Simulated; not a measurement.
Results of a calculation; reference values are marked as such.
Species: Pd4+. Configuration: [Ar] 3d10 4s1 4p6 4d6 5s1 (not the ground configuration). Code: a radial shooting solver on a logarithmic mesh with Libxc functionals. Model: scalar-relativistic Kohn-Sham, BLYP, spin-polarised, spherical densities, finite nucleus; open shells are filled with parallel spins first (spin-orbit coupling, left out, can overturn this in heavy ions); Fermi nuclear charge, rms radius 4.5318 fm.

Unscreened Slater integrals over Kohn-Sham orbitals (eV). They are taken over the spin-up orbitals.

| integral | value |
|---|---|
| F0(5s,5s) | 11.324 |
| F0(5s,4d) | 13.519 |
| G2(5s,4d) | 2.1197 |
| F0(5s,4p) | 13.931 |
| G1(5s,4p) | 1.1488 |
| F0(5s,4s) | 14.078 |
| G0(5s,4s) | 0.78208 |
| F0(4d,4d) | 20.431 |
| F2(4d,4d) | 10.413 |
| F4(4d,4d) | 6.9046 |
| F0(4d,4p) | 22.195 |
| F2(4d,4p) | 11.242 |
| G1(4d,4p) | 14.229 |
| G3(4d,4p) | 8.7926 |
| F0(4d,4s) | 22.853 |
| G2(4d,4s) | 10.664 |
| F0(4p,4p) | 24.537 |
| F2(4p,4p) | 12.939 |
| F0(4p,4s) | 25.447 |
| G1(4p,4s) | 17.340 |
| F0(4s,4s) | 26.486 |

Derived for the open shells (J is the average intra-shell exchange parameter used in DFT+U). 4d: Racah B = F2/49 - 5 F4/441 = 0.1342 eV, C = 35 F4/441 = 0.5480 eV, C/B = 4.08, F4/F2 = 0.663, J = (F2 + F4)/14 = 1.237 eV.

Timing: the run behind this needed 0.22 s of wall time on one thread (processor not recorded).
